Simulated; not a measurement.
Mg I, configuration [Ne] 4f2 (not the ground configuration).

Method: non-relativistic Kohn-Sham, SOGGA, spin-polarised, spherical densities, point nucleus; open shells are filled with parallel spins first; computed with a radial shooting solver on a logarithmic mesh with Libxc functionals.

Energy parts (eV):
| part | energy |
|---|---|
| total | -5409.461 |
| kinetic | 5400.193 |
| electron-nucleus | -12836.414 |
| Hartree | 2448.927 |
| exchange-correlation | -422.166 |

Orbitals (lengths in bohr, moments of r in powers of bohr):
orbital  occ.  eigenvalue (eV)     <r^4>
1s up       1        -1268.587  0.001391
1s down     1        -1268.588  0.001391
2s up       1         -93.4190    0.6510
2s down     1         -93.4189    0.6509
2p up       3         -60.6477    0.8355
2p down     3         -60.6474    0.8353
3s up       0         -12.3906     99.65
3p up       0          -7.4347     276.0
3d up       0          -2.8379      2215
4f up       2          -0.6835     22420

The highest occupied level is 4f up at -0.684 eV. The configuration is held as typed, so some empty levels lie below it. The spin density at the nucleus is -0.0003753 e/bohr^3 (1s 0.0000531, 2s -0.0004284), a Fermi contact field of -0.0197 T. Summed over all electrons, <r^2> = 251.4 bohr^2, which gives a Langevin (diamagnetic) susceptibility term of -199 x 10^-6 cm^3/mol.

The calculation behind this took 0.32 s on one thread (processor not recorded).
